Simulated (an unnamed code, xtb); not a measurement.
Isomers of C3H9NSi2 in order of energy

5 gas-phase structures of C3H9NSi2, from a drawn sample of its isomers (lower ones may exist). Each was relaxed with GFN2-xTB; where two conformers were screened, the lower at r2SCAN-D4/def2-SVP is listed:

A. `C[Si@@H](C#N)C[SiH3]`, a singlet
B. `C[SiH2][C@@H]([SiH3])C#N`, a singlet
C. `N#CC[SiH2]C[SiH3]`, a singlet
D. `C[Si@@H]([SiH3])CC#N`, a singlet
E. `C[Si](C)([SiH3])C#N`, a singlet

Problem. Make a reasoned guess at their ranking by r2SCAN-D4/def2-SVP single-point energy.

Solution. Calculated order at r2SCAN-D4/def2-SVP: A (0.0), E (0.1), B (11.0), C (11.1), D (11.4) kcal/mol. Less than 1 kcal/mol parts A and E; B and C; C and D, so the order within those pairs means little.

Energies above the lowest of each column, in kcal/mol; the last columns are at B3LYP-D3(BJ)/def2-SVP geometries:

```
structure  GFN2-xTB  HF/STO-3G  r2SCAN-D4/def2-SVP  B3LYP-D3(BJ)/def2-SVP  CCSD(T)/def2-SVP + ΔMP2/def2-TZVPP
        A      13.5        4.4                 0.0                    0.2                                 0.0
        E      19.2        0.0                 0.1                    0.0                                 1.0
        B       0.0       22.1                11.0                   10.8                                13.3
        C       2.3       23.3                11.1                   10.9                                13.4
        D       8.7       19.7                11.4                   11.0                                14.9
```

CCSD(T)/def2-SVP + ΔMP2/def2-TZVPP puts A lowest; GFN2-xTB picks B, HF/STO-3G picks E. Flexible structures stand in one conformer each, not always the lowest. ΔMP2 is the change of the MP2 energy from the smaller to the larger basis.

Over these structures GFN2-xTB departs from r2SCAN-D4/def2-SVP by 11.4 kcal/mol on average once a common shift is removed. The r2SCAN-D4/def2-SVP energy: about 4.8 s on a shared host (unnamed code, xtb 6.7.1).

Hardware used for the timed runs behind this: 2 threads of AMD EPYC 7R43 (Zen 3). The machines were shared with other jobs. The unnamed code was a development build.
